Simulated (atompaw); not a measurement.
**Building the PAW (atompaw) potential for thorium (LDA (PW92), scalar-relativistic).**

atompaw 4.2.0.5 input, output lines left out:

```
Th 90
LDA-PW scalarrelativistic loggrid 2001 logderivrange -2 5 176
7 7 6 5 0 0
7 0 1.75
7 1 0
6 2 2
5 3 0
0 0 0
c
c
c
c
c
c
v
c
c
c
c
c
v
c
c
c
v
c
v
3
3.00 2.80 2.20 2.30
y
0.7
n
y
1.45
n
y
1.7
n
y
0.4
n
custom rrkj gramschmidtortho besselshape
bessel
3.00
3.00
3.00
3.00
3.00
3.00
2.05
2.05
```

All-electron outer shells of the reference configuration (LDA (PW92), scalar-relativistic, ld1.x):

| shell | level (eV) | outermost node (bohr) | outermost maximum (bohr) |
| --- | --- | --- | --- |
| 6s | -47.59 | 0.81 | 1.40 |
| 6p | -24.90 | 0.92 | 1.67 |
| 7s | -5.80 | 1.81 | 3.45 |
| 5f | -5.41 | 0.46 | 1.15 |
| 6d | -4.54 | 1.13 | 2.43 |
| 7p | -2.35 | 2.26 | 4.71 |

Q: Does the generator finish with these settings?

A: No. atompaw 4.2.0.5 stopped with "atompaw: The overlap operator has at least one negative eigenvalue!": the overlap operator built from these waves and projectors is not positive definite.

Time and hardware: the atompaw run behind this lasted 14 s of wall time on one thread (processor not recorded).
